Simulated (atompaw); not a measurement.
## What one change does to a pseudopotential (curium (Cm), PAW (atompaw))

- Element: Cm
- Generator: atompaw 4.2.0.5
- Type: PAW
- Functional: PBE
- Relativity: scalar-relativistic
- Frozen core: [Xe] 4f14 5d10
- Valence charge: 18
- Reference configuration: 5f6.5 6s2 6p6 6d1.5 7s2 7p0
- Partial waves: 6s (bound): rc 1.70 bohr; 7s (bound): rc 2.85 bohr; 6p (bound): rc 1.85 bohr; 7p (bound, empty): rc 2.75 bohr; 6d (bound): rc 2.85 bohr; 6d channel at 1 Ry: rc 2.85 bohr; 5f (bound): rc 1.60 bohr; 5f channel at 3.8 Ry: rc 1.60 bohr
- Local potential: bessel scheme, radius 2.05 bohr
- Core correction: smooth core density matched at 1.80 bohr
- Augmentation charge: sinc compensation charge, radius 2.65 bohr; PAW radius 2.85 bohr; waves and projectors: modrrkj vanderbiltortho

Change: wave 5f (bound): rc 1.60 bohr becomes 5f (bound): rc 2.00 bohr.

Cutoffs: the cutoffs (Ry, on a coarse ladder) from which the occupation-weighted sum of valence levels, in a spherical-Bessel basis at the reference potential, stays within 10 and 1 mRy of its value at 400 Ry; they do not see the model core or the augmentation charge, which bear on the density cutoff.

**Question.** What does the change do?

**Answer.** The potential gets softer (70 Ry and 110 Ry → 40 Ry and 70 Ry); neither file shows a bound ghost.

```csv
quantity,base,changed
"cutoff, loose",70 Ry,40 Ry
"cutoff, tight",110 Ry,70 Ry
loose cutoff by channel (10 mRy a level),"s 10 Ry, p 12 Ry, d 8 Ry, f 45 Ry","s 10 Ry, p 12 Ry, d 8 Ry, f 30 Ry"
bound ghosts,none,none
s: phases at 2.86 bohr within 0.05 rad from the reference energy up to (Ry; the scan ends near 5),4.8,4.8
p: phases at 2.86 bohr within 0.05 rad from the reference energy up to (Ry; the scan ends near 5),to the end of the scan,to the end of the scan
d: phases at 2.86 bohr within 0.05 rad from the reference energy up to (Ry; the scan ends near 5),-0.2,-0.2
f: phases at 2.86 bohr within 0.05 rad from the reference energy up to (Ry; the scan ends near 5),-0.6,-0.6
lowest overlap eigenvalue by channel,"s 0.54, p 0.67, d 1.00, f 1.00","s 0.54, p 0.67, d 1.00, f 1.00"
```

 The cutoffs see the waves, projectors and local potential, not the compensation charge or the core.

Two timed runs behind this took 16 s of wall time each, on one thread (processor not recorded).
